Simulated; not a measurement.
Reactions of `[F][AlH][GeH3]`.

Program: an electronic-structure code. Geometries: PBE0-D4/def2-TZVP. ΔE: electronic, gas phase. CBS: MP2 limit from def2 TZ/QZ plus the TZ coupled-cluster correction, frozen cores. This one scheme is used for every species, atoms too. Functionals use def2-TZVPP. B3LYP here is the variant with VWN-RPA as its local correlation; programs differ in this. Open shells (•) are unrestricted, without spin–orbit coupling. Spin–orbit coupling would lower the free atoms: a little for Al, F; clearly for Ge. Bonds to As, Br, Ge are less sure, by a few kJ/mol each and by 10 to 20 or more in all where they break to atoms, as the def2 sets lack core-valence functions. Scalar relativity is left out up to krypton. One conformer a species, not always the lowest. Close contacts that the SMILES don't draw, and that count in the energies: Al···F 1.96 Å in `[F][AlH][SiH2][SiH2][AlH2]`.

```tsv
reaction	B3LYP-D4 (kJ/mol)	CCSD(T)/CBS(def2) (kJ/mol)
`[F][AlH][GeH3]` + H₂S → `[F][AlH][SH]` + GeH₄	-88	-90
`[F][AlH][GeH3]` + `[AlH2][SiH2][SiH3]` → `[F][AlH][SiH2][SiH2][AlH2]` + GeH₄	-39	-43
`[F][AlH][GeH3]` + `N[SiH2]N` → `N[SiH2][NH][AlH][F]` + GeH₄	-79	-79
`[F][AlH][GeH3]` + `CO[SiH2]N` → `CO[SiH2][NH][GeH3]` + `[F][AlH2]`	23	22
`[F][AlH][GeH3]` + `CC#CCC` → `[CH3][AlH][GeH3]` + `CC#CCF`	234	245
`[F][AlH][GeH3]` + `F[SiH]1CN1` → `F[SiH]1C[N]1[GeH3]` + `[F][AlH2]`	4	4
`[F][AlH][GeH3]` + HBr → `[F][AlH][Br]` + GeH₄	-135	-138
`[F][AlH][GeH3]` + `[CH3][AlH][C](=N)O` → `N=[C](O)[GeH3]` + `[CH3][AlH][AlH][F]`	49	47
`[F][AlH][GeH3]` + `O[AsH2]` → `O[AsH][GeH3]` + `[F][AlH2]`	-8	-3
`[F][AlH][GeH3]` → Al• + F• + Ge• + 4 H•	1971	2007
```

Largest T1 diagnostic: 0.018, for Al•.

Wall-clock times of runs on species here (2 to 14 atoms): PBE0-D4/def2-TZVPP single point (23 runs), 0.25 to 15 s each on 2 to 4 threads, plus one NVIDIA H100 GPU for one of the runs; PBE0-D4/def2-TZVP vibrational analysis (17 runs), 2.9 s to 4.5 min each on 2 to 4 threads. They ran on various AMD EPYC, Arm Neoverse and Intel Xeon processors (where recorded). Some hosts and some GPUs were shared, and the program was a development build.
